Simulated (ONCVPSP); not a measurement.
Building the ONCV potential for Sr (BLYP, scalar-relativistic).

* Element: strontium (Sr)
* Generator: ONCVPSP 4.0.1
* Type: optimised norm-conserving Vanderbilt (ONCV)
* Functional: BLYP
* Relativity: scalar-relativistic
* Frozen core: [Ar] 3d10 4s2
* Valence charge: 8
* Reference configuration: 4p6 5s1 (charge +1)
* Partial waves: 5s: rc 2.70 bohr, ncon 5, nbas 8, qcut 2.7 1/bohr, 1 projector; 4p: rc 1.80 bohr, ncon 4, nbas 9, qcut 6.8 1/bohr, 2 projectors, debl 1.4 Ha; d scattering state at 0.14 Ha: rc 2.60 bohr, ncon 3, nbas 6, qcut 4.1 1/bohr, 3 projectors, debl 3.2 Ha
* Local potential: polynomial inside 1.15 bohr (lpopt 3, dvloc0 -1 Ha)
* Core correction: polynomial model core, fcfact 0.3

(1) Does this generation succeed?

Results:

(1) No. ONCVPSP 4.0.1 stopped with "optimize: ERROR ps0norm > uunorm, code will stop": the continuity conditions at rc already need more norm inside rc than the all-electron wave has, so norm conservation cannot be met. It happened in the s channel.

Timing: the ONCVPSP run behind this lasted 0.34 s of wall time on one thread (processor not recorded).
